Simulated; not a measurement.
**Redistribution: C2HBrF2 + C3H4F2 → C2HF3 + C3H4BrF**

Species: C2HBrF2 `F/C=C(\F)Br`, singlet; C3H4F2 `F/C=C\CF`, singlet; C2HF3 (trifluoroethylene) `FC=C(F)F`, singlet; C3H4BrF `FC/C=C/Br`, singlet. The partners trade Br for F; both sit on C, so the bond types are kept.

Shapes, held fixed at every level: PBE0-D4/def2-TZVP. Flexible molecules stand in one conformer, not always the lowest. Programs: an electronic-structure code. Electronic energies: no zero-point or thermal term.

```json
{"level": "HF/def2-TZVPP", "kind": "Hartree–Fock", "ΔE (kJ/mol)": "-18.4", "less CCSD(T)/def2-TZVPP": "-4.6"}
{"level": "r2SCAN-D4/def2-TZVPP", "kind": "meta-GGA", "ΔE (kJ/mol)": "-11.2", "less CCSD(T)/def2-TZVPP": "+2.6"}
{"level": "B3LYP-D4/def2-TZVPP", "kind": "global hybrid", "ΔE (kJ/mol)": "-10.2", "less CCSD(T)/def2-TZVPP": "+3.6"}
{"level": "wB97M-V/def2-TZVPP", "kind": "range-separated hybrid", "ΔE (kJ/mol)": "-11.4", "less CCSD(T)/def2-TZVPP": "+2.4"}
{"level": "wB97X-V/def2-TZVPP", "kind": "range-separated hybrid", "ΔE (kJ/mol)": "-10.9", "less CCSD(T)/def2-TZVPP": "+2.9"}
{"level": "B2PLYP/def2-TZVPP", "kind": "double hybrid", "ΔE (kJ/mol)": "-11.8", "less CCSD(T)/def2-TZVPP": "+2.0"}
{"level": "MP2/def2-TZVPP", "kind": "perturbation theory", "ΔE (kJ/mol)": "-14.7", "less CCSD(T)/def2-TZVPP": "-0.9"}
{"level": "CCSD(T)/def2-TZVPP", "kind": "coupled cluster or CI", "ΔE (kJ/mol)": "-13.8", "less CCSD(T)/def2-TZVPP": "0.0"}
```

The highest level, CCSD(T)/def2-TZVPP, gives ΔE = -13.8 kJ/mol; the levels span -18.4 to -10.2. The column of differences is taken from that level and isn't an error. No measured value is set beside it here. Relativity is left out for Br. Outer-core shells of Br are correlated, in sets that cover them unevenly.

Cost: 27 timed runs behind this (inputs of 6 to 9 atoms) took 1.8 s to 4.1 min of wall time each (median 8.5 s), on 2 to 4 threads of AMD EPYC 7B13 (where recorded). For example: B3LYP-D4/def2-TZVPP single point (4 runs), 1.8 to 8 s each; wB97X-V/def2-TZVPP single point (4 runs), 3.1 to 15 s each; wB97M-V/def2-TZVPP single point (4 runs), 4.1 to 21 s each; CCSD(T)/def2-TZVPP single point (4 runs), 37 s to 4.1 min each. Each time covers all that its run computed. Some hosts were shared, and the program was a development build.
